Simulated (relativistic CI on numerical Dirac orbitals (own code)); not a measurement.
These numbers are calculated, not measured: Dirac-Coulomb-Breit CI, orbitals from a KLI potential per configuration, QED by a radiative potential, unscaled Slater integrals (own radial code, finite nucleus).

The strongest absorption lines from the ground level of an ion, among the configurations computed and to levels below about 5940 eV (vacuum wavelength in Å, gf): 2.2421 (3.6), 2.6463 (0.62), 2.6477 (0.56), 2.6514 (0.47), 5.9150 (1.7), 5.9266 (0.44), 15.776 (1.2), 15.928 (0.7).

(1) Which ion is it?
A. Md80+
B. Md82+
C. Hs89+
D. Md84+

Answers

(1) B. Md82+ has 19 electrons and the ground level 3s2 3p6 3d 2D_3/2; the strongest line goes to 3s2 3p6 4f 2F°_5/2. The pattern of lines fixes the number of electrons, and along that sequence the line energies rise steadily with the charge (about as its square where n changes within one kind of shell, about linearly where n is kept but much faster in heavy ions where fine structure, which grows about as Z⁴, sets the gap, and irregularly where shells cross), which fixes Z. Configurations outside the model, such as inner-shell arrays, can give stronger lines. At this charge energies of transitions that change n are usually good to better than 1 %, and those within a shell (Δn = 0) to a few per cent.

LS names give the leading component of a level, which can be under half, so a name can repeat, a term be missing and a line seem to break the LS rules.

Run time: the calculation behind this needed 0.43 s on one thread of Intel Xeon 6975P-C (Granite Rapids). The host was shared, so the time is rough.
